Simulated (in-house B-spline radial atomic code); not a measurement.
Inner levels of radon as electrons are removed. A shift is the extra binding of the orbital against the neutral atom ([Xe] 4f14 5d10 6s2 6p6). The density at the nucleus is averaged over the nuclear charge. Computed with a radial B-spline atomic code at the basis-set limit: Dirac-Hartree-Fock, jj configuration that fills j = l - 1/2 first, finite nuclei.

A number in brackets counts the electrons of a j subshell.

```csv
ion,configuration,shift of 3p1/2 (eV),shift of 2s1/2 (eV),shift of 2p3/2 (eV),radius of 3p1/2 (bohr),radius of 2s1/2 (bohr),radius of 2p3/2 (bohr),Σ<r²> (bohr²),change of density at nucleus (bohr⁻³)
Rn58+,[Ar] 3d10,3243.03,3425.47,3428.65,0.14978,0.06234,0.060268,0.51684,-28715.2
Rn59+,[Ar] 3d3/2(4) 3d5/2(5),3395.71,3616.11,3617.35,0.1491,0.062306,0.060212,0.48649,-27248.4
Rn60+,[Ar] 3d3/2(4) 3d5/2(4),3549.71,3808.81,3808.08,0.14843,0.062271,0.060156,0.45691,-25755.9
Rn61+,[Ar] 3d3/2(4) 3d5/2(3),3705.05,4003.57,4000.83,0.14776,0.062235,0.060098,0.42807,-24237.6
Rn62+,[Ar] 3d3/2(4) 3d5/2(2),3861.71,4200.39,4195.6,0.14709,0.062198,0.06004,0.39994,-22693.5
Rn63+,[Ar] 3d3/2(4) 3d5/2(1),4019.7,4399.24,4392.39,0.14643,0.06216,0.05998,0.37251,-21123.4
Rn64+,[Ar] 3d3/2(4),4179.01,4600.13,4591.19,0.14577,0.062121,0.059918,0.34575,-19527.6
Rn65+,[Ar] 3d3/2(3),4330.84,4809.41,4802.84,0.14515,0.062076,0.059863,0.3208,-17762.3
Rn66+,[Ar] 3d3/2(2),4483.99,5020.82,5016.71,0.14453,0.06203,0.059806,0.29647,-15968
Rn67+,[Ar] 3d3/2(1),4638.47,5234.38,5232.81,0.14391,0.061982,0.059748,0.27274,-14144.1
Rn68+,[Ne] 3s2 3p6,4794.27,5450.06,5451.12,0.1433,0.061934,0.059689,0.24958,-12290.8
Rn69+,[Ne] 3s2 3p1/2(2) 3p3/2(3),4947.26,5645.54,5644.8,0.14275,0.061886,0.059683,0.21949,-10255.3
Rn70+,[Ne] 3s2 3p1/2(2) 3p3/2(2),5101.22,5842.46,5839.92,0.14221,0.061838,0.059628,0.18989,-8195.12
Rn71+,[Ne] 3s2 3p1/2(2) 3p3/2(1),5256.15,6040.81,6036.47,0.14167,0.061788,0.059572,0.16077,-6110.33
```

Time and hardware: 15 timed runs behind this needed 0.2 to 1.9 s of wall time each (median 0.32 s), on one thread (processor not recorded).
